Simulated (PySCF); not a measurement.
Compound: C₇H₁₂O₂S.
SMILES with atom numbers: `[CH3:1][C@@H:2]1[CH2:3][S:4][C@@:5]([CH3:6])([C:7](=[O:8])[OH:9])[CH2:10]1`

Structure used (GFN2-xTB), in Å, numbered top down from 1:
```xyz
22
C7H12O2S angstrom
C     -2.6290    0.7734    0.3376
C     -1.2851    0.4895   -0.3203
C     -1.3492   -0.7251   -1.2366
S      0.3789   -1.1953   -1.5732
C      1.0399   -0.3298   -0.0640
C      1.9107   -1.2725    0.7496
C      1.8242    0.8099   -0.6769
O      1.4135    1.9335   -0.8131
O      3.0336    0.4344   -1.1050
C     -0.1861    0.1737    0.6934
H     -3.3889    0.9595   -0.4175
H     -2.9455   -0.0717    0.9460
H     -2.5552    1.6506    0.9752
H     -0.9744    1.3606   -0.9042
H     -1.8386   -0.5191   -2.1860
H     -1.8404   -1.5687   -0.7484
H      1.3283   -2.1357    1.0632
H      2.2870   -0.7586    1.6329
H      2.7520   -1.6179    0.1556
H      3.4673    1.1736   -1.5593
H      0.0763    1.0610    1.2703
H     -0.5297   -0.6058    1.3771
```

NICS = −σ at a ghost point: NICS(0) at the centroid of the ring atoms, NICS(1) 1 Å to either side along the normal of their mean plane, zz for the tensor component along that normal. Level: GIAO PBE0/pcSseg-1 (PySCF, non-relativistic, gas phase) on the GFN2-xTB geometry, one conformer.

Ring bond lengths (Å), with Mayer bond orders in brackets: C2–C3 1.523 (0.98), C3–S4 1.822 (1.00), S4–C5 1.861 (1.03), C5–C10 1.527 (0.98), C10–C2 1.528 (0.97).

Task: Give the NICS values of each ring in ppm.

Result: 
```
           ring                                             type  NICS(0)  NICS(1), two faces  NICS(1)zz, two faces  rms pucker (Å)  centre to ring atoms, mean (Å)
C2–C3–S4–C5–C10  5-membered ring with S; formal bonds all single     -8.0         -3.9 / -4.0           -2.2 / -2.6            0.19                            1.38
```

Task: What do they say, and how far can they be read as aromaticity?

Result: 
- C2–C3–S4–C5–C10: mean NICS(1)zz -2.4 ppm, near zero. C2, C3, C5, C10 have four or more neighbours; no verdict on aromaticity is drawn.

Task: At the second NICS(1) probe listed for ring C2–C3–S4–C5–C10, 1 Å off the ring, what do the in-plane components average?

Result: The isotropic value is a third of the trace: (3 × -4.0 − (-2.6))/2 = -4.7 ppm.

Task: Give the inner angles of the rings and the Hirshfeld charges of the ring atoms.

Result: 
- C2–C3–S4–C5–C10: C2 105.3° (-0.026 e), C3 106.1° (-0.073 e), S4 93.8° (-0.004 e), C5 105.7° (+0.013 e), C10 108.5° (-0.073 e); sum 519.4° against 540° for a flat convex ring.

Hardware: one thread, Arm Neoverse V1 (aarch64), shared host. Cost: 54 s of wall time, 1.1 GiB resident at most. This is the whole shielding run at PBE0/pcSseg-1, SCF included.
